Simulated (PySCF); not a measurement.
## How methods differ on the ionisation energy of Po²⁺

Po²⁺ [Xe] 4f14 5d10 6s2 6p2 (3P) → Po³⁺ [Xe] 4f14 5d10 6s2 6p1 (2P), as a difference of total energies. All numbers are calculated (PySCF 2.14, scalar relativity by spin-free X2C-1e, in aug-cc-pwCVTZ-DK3 with one added diffuse shell each of s, d, f type (12s10p9d6f1g, 138 functions)). The calculations carry no spin-orbit coupling.

```csv
method,ionisation energy (eV)
UHF,25.628
TPSSh,26.100
revPBE,26.062
```

Spin-orbit coupling is strong in these open shells (close to jj coupling). The scalar numbers leave it out and a first-order estimate fails, so it can dominate the gap to the real levels.

For comparison: 27.3 ± 0.7 eV (semi-empirical (NIST evaluation); NIST Atomic Spectra Database, ionization energies).
